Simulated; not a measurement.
Exchange energies: the exact (Fock) value of the Kohn-Sham orbitals and density-functional approximations, as 100 (|E| - |E exact|)/|E exact|, negative where the magnitude is too small. Species: Rf3+ [Rn] 5f14 7s1; Cd [Kr] 4d10 5s2; Yb2+ [Xe] 4f14. Calculated with a radial shooting solver on a logarithmic mesh with Libxc functionals: non-relativistic Kohn-Sham, r2SCAN, spin-polarised, spherical densities, point nucleus; meta-GGA in the generalised Kohn-Sham scheme. Every spin shell is full or empty, so the densities are truly spherical. Functionals are evaluated on that one density, not self-consistently.

functional           Rf3+        Cd      Yb2+
exact (hartree)  -527.374  -148.830  -275.689
LDA                 -3.36     -4.91     -3.82
revPBE              -0.25     -0.26     -0.01
PW86                -0.46     -0.14     -0.08
WC                  -0.54     -0.85     -0.42
AM05                -3.21     -4.57     -3.59
APBE                +0.20     +0.35     +0.52
SCAN                0.00     +0.20     +0.28
r2SCAN              -0.23     -0.07     +0.04

Timing: 3 timed runs behind this took 0.33 to 0.48 s of wall time each, on one thread (processor not recorded).
